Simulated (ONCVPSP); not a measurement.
# Tm (Z = 69): ONCV pseudisation with PBE, scalar-relativistic reference atom.

Tm, optimised norm-conserving Vanderbilt (ONCV), made with ONCVPSP 4.0.1 (PBE, scalar-relativistic). Core [Kr] 4d10, reference 4f13 5s2 5p6 5d1 6s1. Waves: 5s+6s: rc 2.10 bohr, ncon 5, nbas 8, qcut 4.4 1/bohr, 2 projectors; 5p: rc 1.60 bohr, ncon 3, nbas 6, qcut 5.2 1/bohr, 2 projectors, debl 2.2 Ha; 5d: rc 2.70 bohr, ncon 3, nbas 6, qcut 3.4 1/bohr, 2 projectors, debl 3.6 Ha; 4f: rc 1.20 bohr, ncon 5, nbas 10, qcut 15.2 1/bohr, 2 projectors, debl 3.7 Ha. Local part: polynomial inside 0.95 bohr (lpopt 5, dvloc0 0 Ha). Core correction: none.

All-electron outer shells of the reference configuration (PBE, scalar-relativistic, ld1.x):

| shell | level (eV) | outermost node (bohr) | outermost maximum (bohr) |
| --- | --- | --- | --- |
| 4d | -171.28 | 0.24 | 0.50 |
| 5s | -52.96 | 0.59 | 1.10 |
| 5p | -26.54 | 0.63 | 1.26 |
| 6s | -3.87 | 1.49 | 3.33 |
| 4f | -2.75 | – | 0.50 |
| 5d | -0.76 | 0.72 | 2.18 |

Calculated quality:

| Property | Result |
| --- | --- |
| Cutoffs needed | 101 Ha and 286 Ha (the cutoffs (Ha) at which the residual kinetic energy of the hardest occupied pseudo-wave falls to 1 and 0.1 mHa per electron) |
| Ghost test | ghosts flagged at negative energy: s at -101.8 eV; GHOST(+) flagged for p at 125.4 eV, d at 142.3 eV; a true bound ghost makes a file unfit for plane-wave use |
| Configuration tests | 4 of 4 tests not solved or not reliable; not counted: 4f13 5s2 5p6 5d0 6s2 (all-electron energy unsafe for a near-neutral lanthanide with less than one 5d electron, printed error +16 meV); 4f13 5s2 5p6 5d0 6s1 (all-electron energy unsafe for a near-neutral lanthanide with less than one 5d electron, printed error +45 meV) |

Generation and tests took about 5.4 s on one core of a shared server CPU.
